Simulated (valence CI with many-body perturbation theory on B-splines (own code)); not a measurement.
Values are calculated unless marked as measured or tabulated.
## Sensitivity of CI+MBPT for Fr⁵⁵⁺

Level of theory: relativistic CI+MBPT: four valence electrons over a frozen Dirac-Fock core [Ar] 3d10, a basis of 6 s, 6 p, 5 d, 3 f, 1 g functions for each j, with the one-electron correlation potential Σ1, the two-electron term Σ2, the three-electron term Σ3, Breit, model QED; selected CI, second order for the rest, scaled by the run's own slope (own B-spline code, finite nucleus).

No measured spectrum was set against this ion. As an estimate, large intervals hold to a few tenths of a per cent, small ones and those within an open d or f shell to about a per cent.

The reference run has the lowest level (4s^2 4p1/2^2) J=0 and an ionisation energy of 3558.41 eV. Its largest variational space holds 9996 state functions.

Levels are named by their leading jj configuration (3d3/2^4 stands for four electrons in 3d with j = 3/2), which in mixed levels can hold well under half, so a name can repeat and another be missing.

Reference levels: (4s^2 4p1/2 4p3/2) J=1 1808060, (4s^2 4p1/2 4p3/2) J=2 1851480, (4s 4p1/2^2 4p3/2) J=2 2870270, (4s 4p1/2^2 4p3/2) J=1 3018530, (4s^2 4p1/2 4d3/2) J=2 3418200, (4s^2 4p1/2 4d3/2) J=1 3611560, (4s^2 4p3/2^2) J=2 3692990, (4s^2 4p3/2^2) J=0 3786690, (4s^2 4p1/2 4d5/2) J=2 3900720, (4s^2 4p1/2 4d5/2) J=3 3910310, (4s 4p1/2^2 4d3/2) J=1 4492690, (4s 4p1/2^2 4d3/2) J=2 4532120 cm⁻¹.

**Question.** Rank these changes by the mean size of the shift of these levels, smallest first.
A. size limit of the variational space 10000 → 1500
B. core polarisation of operators on → off; hole-hole ladder in Σ2 on → off
C. correlating orbitals by l 3 3 3 2 1 → 0 0 0 0 0
D. logarithmic knot step 0.27 → 0.2

**Answer.** D (1.5 cm⁻¹), A (7.2 cm⁻¹), B (66 cm⁻¹), C (430 cm⁻¹).

Timing: 5 timed runs behind this needed 16 to 28 s of wall time each (median 21 s), on one thread of Arm Neoverse V2. The hosts were shared with other jobs.
